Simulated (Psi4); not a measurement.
CHCl₂F, singlet, at a GFN2-xTB geometry.

Psi4 was given this input:
```
memory 2 GB

molecule {
0 1
F    -0.09975657    1.52376514   -0.46190637
C    -0.03256263    0.44836562    0.33744074
Cl    1.48967117   -0.40724182    0.03200189
Cl   -1.42170159   -0.60382484    0.01226244
H    -0.06229788    0.78405318    1.38001924
}

set {
  basis def2-svp
  freeze_core true
}

energy('mp4')
print_variables()
```

What is the computed number of basis functions (MP4/def2-SVP (Psi4 1.11))?

69

What is the computed MP2 correlation energy (MP4/def2-SVP)?

-0.5901 Eh

What total energy does MP4/def2-SVP give?

-1057.1010 Eh

What is the computed nuclear repulsion energy (MP4/def2-SVP)?

210.9919 Eh
